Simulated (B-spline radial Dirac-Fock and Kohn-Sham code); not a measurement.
Magnetic form factor of the 4f shell of Fm⁴¹⁺

System: the Fm⁴¹⁺ ion, configuration [Kr] 4d10 4f13.

Level of theory: Dirac-Fock densities; a B-spline atomic structure program. ⟨j_K⟩ is the integral of the 4f radial density with the spherical Bessel function j_K(4πsr), s = sin θ/λ.

Hund's rules give S = 1/2, L = 3, J = 7/2 for 4f13, so g = 1.143, and the dipole approximation is F = ⟨j0⟩ + C₂⟨j2⟩ with C₂ = (2 − g)/g = 0.750.

```csv
s (Å⁻¹),⟨j0⟩,⟨j2⟩,⟨j4⟩,⟨j6⟩,F (dipole)
0,1.0000,0.0000,0.0000,0.0000,1.0000
0.09,0.9943,0.0023,0.0000,0.0000,0.9960
0.11,0.9915,0.0034,0.0000,0.0000,0.9941
0.13,0.9882,0.0047,0.0000,0.0000,0.9917
0.16,0.9822,0.0071,0.0000,0.0000,0.9875
0.2,0.9723,0.0110,0.0000,0.0000,0.9805
0.25,0.9570,0.0170,0.0001,0.0000,0.9698
0.3,0.9387,0.0242,0.0002,0.0000,0.9568
0.37,0.9082,0.0360,0.0005,0.0000,0.9352
0.45,0.8672,0.0516,0.0011,0.0000,0.9058
0.55,0.8080,0.0734,0.0024,0.0001,0.8631
0.67,0.7284,0.1016,0.0050,0.0002,0.8046
0.82,0.6210,0.1370,0.0102,0.0005,0.7237
1.01,0.4828,0.1770,0.0202,0.0015,0.6156
1.23,0.3342,0.2106,0.0362,0.0039,0.4922
1.5,0.1848,0.2282,0.0595,0.0094,0.3560
```

Radial moments of the shell: ⟨r²⟩ = 0.09533, ⟨r⁴⟩ = 0.01482, ⟨r⁶⟩ = 0.003433 in powers of bohr.

Values without a named source are computed, but for edge energies of neutral atoms, which are taken from tables.
